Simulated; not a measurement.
Born–Oppenheimer molecular dynamics of Ge₂H₆ (8 atoms, charge 0, multiplicity 1). It starts from a relaxed structure.

Theory: RKS LDA/def2-SVP.

```yaml
ensemble: NVE (velocity Verlet)
time_step: 0.25 fs
steps_asked: 300
starting_velocities_drawn_for: 2000 K
seed: 479331
```

First frame:

```xyz
8
Properties=species:S:1:pos:R:3
Ge -0.002 -0.003 -0.001
H 0.562 -0.247 1.417
H 1.171 0.363 -0.937
H -0.974 1.196 0.057
Ge -1.129 -1.956 -0.798
H -2.294 -2.329 0.145
H -1.703 -1.709 -2.211
H -0.153 -3.151 -0.867
```

Question: What does the run give?

Answer: The run went to its last step.

| Quantity | Value |
| --- | --- |
| steps done | 300 |
| time covered | 75 fs |
| mean temperature over the second half | 1121 K |
| spread of the potential energy over the second half | 24.6 meV per atom |
| mean potential energy of the second half above the start | 85.3 meV per atom |

The conserved energy stayed within 0.21 meV per atom of its start (net change 0.12 meV per atom), so the integration is sound. Over the second half the temperature averaged 0.56 of the 2000 K drawn at the start: a run that starts near a minimum puts about half its kinetic energy into the potential. A run of 0.075 ps of so small a system gives no equilibrium averages.

Question: What happens to the structure?

Answer: The same pairs are bonded in the first frame and the last. Pairs count as bonded within 1.25 times the sum of covalent radii (0.12 Å more for H–H). Another seed would give other details.

Question: How do temperature and energy run in time?

Answer: 
| time (fs) | T (K) | potential energy less start (eV) | conserved less start (meV/atom) |
| --- | --- | --- | --- |
| 0 | 2000 | 0.000 | 0.00 |
| 3.75 | 1249 | 0.584 | 0.18 |
| 7.5 | 1287 | 0.554 | 0.06 |
| 11.25 | 472 | 1.186 | 0.15 |
| 15 | 996 | 0.779 | 0.07 |
| 18.75 | 639 | 1.057 | 0.15 |
| 22.5 | 1068 | 0.723 | 0.01 |
| 26.25 | 525 | 1.145 | 0.14 |
| 30 | 749 | 0.971 | 0.12 |
| 33.75 | 1190 | 0.628 | 0.03 |
| 37.5 | 1103 | 0.696 | 0.09 |
| 41.25 | 1276 | 0.562 | 0.08 |
| 45 | 772 | 0.953 | 0.15 |
| 48.75 | 1311 | 0.535 | 0.04 |
| 52.5 | 716 | 0.998 | 0.20 |
| 56.25 | 1526 | 0.368 | 0.02 |
| 60 | 1078 | 0.716 | 0.14 |
| 63.75 | 1383 | 0.479 | 0.09 |
| 67.5 | 1060 | 0.730 | 0.08 |
| 71.25 | 1030 | 0.752 | 0.03 |
| 75 | 651 | 1.047 | 0.12 |

The run took 3.4 min on 2 threads of AMD EPYC 7R43 64-Core Processor (Zen 3), on a shared host, peak memory 0.15 GiB.
